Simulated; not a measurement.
Input (CCSD(T)/def2-SVPD):

Input:
```yaml
crystal:
  periodic: [false, false, false]
  atoms:
    - {symbol: Sn, position_ang: [0.00000000, 0.00000000, 0.00000000]}
    - {symbol: O, position_ang: [-0.00000000, -0.00000000, -1.81395677]}
    - {symbol: O, position_ang: [0.00000000, 0.00000000, 1.81395677]}
basis:
  gaussian:
    orbitals: def2-SVPD
magnetization: {spin_polarized: false}
correlation: {method: ccsd_t, electrons: outside_noble_gas}
output: {forces: true}
```

Output:

```
Functional definition: HF
integrals: 0.07 GiB planned
868 factors; integrals over basis functions are off by at most 1.4e-4 eV
mean field: 0.23 GiB planned
mean field evaluation 1: about -9865.1601 eV, gradient 6.0e1 eV
mean field evaluation 2: about -9865.2972 eV, gradient 6.0e1 eV
mean field evaluation 4: about -9872.7616 eV, gradient 2.4e0 eV
mean field evaluation 8: about -9872.8168 eV, gradient 2.7e-1 eV
mean field evaluation 16: about -9872.8171 eV, gradient 1.5e-6 eV
mean field -9872.81714325 eV, -362.8193379787 hartree, gradient 1.5e-6 eV, S^2 0.000000; 0 other end points of the search recorded, 0 dependent functions left out; unrestricted orbitals would lower it
11 core orbitals not correlated
reference -9872.81714325 eV, -362.8193379787 hartree; 8, 8 occupied and 59, 59 virtual orbitals, 868 factors
densities: 0.26 GiB planned
second order -14.03577643 eV of doubles, -0.00000000 eV of singles
coupled cluster: 0.19 GiB planned
cycle   1  -12.43082527 eV  change     1.6e0 eV  update   2.3e-1
cycle   2  -13.30511485 eV  change   -8.7e-1 eV  update   1.2e-1
cycle   3  -13.51585412 eV  change   -2.1e-1 eV  update   4.5e-2
cycle   4  -13.50461638 eV  change    1.1e-2 eV  update   1.5e-2
cycle   5  -13.49542630 eV  change    9.2e-3 eV  update   4.3e-3
cycle   6  -13.49754237 eV  change   -2.1e-3 eV  update   1.7e-3
cycle   7  -13.49650740 eV  change    1.0e-3 eV  update   6.2e-4
cycle   8  -13.49588391 eV  change    6.2e-4 eV  update   2.3e-4
cycle   9  -13.49607675 eV  change   -1.9e-4 eV  update   9.2e-5
cycle  10  -13.49602779 eV  change    4.9e-5 eV  update   3.3e-5
cycle  11  -13.49600061 eV  change    2.7e-5 eV  update   1.5e-5
cycle  12  -13.49600784 eV  change   -7.2e-6 eV  update   6.7e-6
cycle  13  -13.49601624 eV  change   -8.4e-6 eV  update   2.0e-6
coupled cluster: 0.19 GiB planned
perturbative correction -0.75478384 eV, -0.0277377946 hartree
the calculation of the forces begins
Total energy: -9887.06794334 eV, -363.3430452223 hartree
Atom 0 at     0.000000     0.000000     0.000000 Å, force     0.000000     0.000000    -0.000000 eV/Å
Atom 1 at    -0.000000    -0.000000    -1.813957 Å, force    -0.000000    -0.000000    -1.890865 eV/Å
Atom 2 at     0.000000     0.000000     1.813957 Å, force     0.000000    -0.000000     1.890865 eV/Å
Dipole moment:    -0.000000     0.000000     0.000000 e Å
```
